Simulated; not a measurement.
Ag2+, configuration [Kr] 4d8 5p1 (not the ground configuration).

All-electron calculation, scalar-relativistic Kohn-Sham, LDA (Slater exchange, Perdew-Wang correlation), spin-polarised, spherical densities, finite nucleus; open shells are filled with parallel spins first (spin-orbit coupling, left out, can overturn this in heavy ions); Fermi nuclear charge, rms radius 4.5454 fm. Program: a radial shooting solver on a logarithmic mesh with Libxc functionals.

Energy parts (eV):
| part | energy |
|---|---|
| total | -144474.866 |
| kinetic | 150050.190 |
| electron-nucleus | -348068.916 |
| Hartree | 57438.395 |
| exchange-correlation | -3894.535 |

Orbitals (lengths in bohr, moments of r in powers of bohr):
orbital  occ.  eigenvalue (eV)   <1/r>      <r^4>      <r>
1s up       1        -25327.30   49.38  4.466e-06  0.03114
1s down     1        -25327.27   49.38  4.466e-06  0.03114
2s up       1        -3755.758   11.22  0.0007942   0.1351
2s down     1        -3755.348   11.22  0.0007941   0.1351
2p up       3        -3374.187   10.84  0.0005685   0.1177
2p down     3        -3373.852   10.84  0.0005685   0.1177
3s up       1        -712.3848   3.938    0.03729   0.3692
3s down     1        -712.0828   3.938    0.03725   0.3692
3p up       3        -587.0666   3.754    0.03985   0.3681
3p down     3        -586.7391   3.754    0.03978   0.3680
3d up       5        -388.8338   3.530    0.03816   0.3460
3d down     5        -388.4109   3.530    0.03806   0.3459
4s up       1        -124.6910   1.527      1.293   0.9056
4s down     1        -123.1421   1.528      1.290   0.9049
4p up       3         -87.9434   1.377      1.945   0.9872
4p down     3         -86.3601   1.379      1.942   0.9866
4d up       5         -35.1495   1.056      6.631    1.264
4d down     3         -33.5437   1.056      6.684    1.265
5p up       1         -17.2246  0.4434      130.1    2.876
5p down     0         -15.9178  0.4348      144.6    2.936

The highest occupied level is 5p up at -17.225 eV. Spin moment in Bohr magnetons: 3. Summed over all electrons, <r^2> = 35.89 bohr^2, which gives a Langevin (diamagnetic) susceptibility term of -28.4 x 10^-6 cm^3/mol.

Cost: the calculation behind this needed 0.15 s on one thread (processor not recorded).
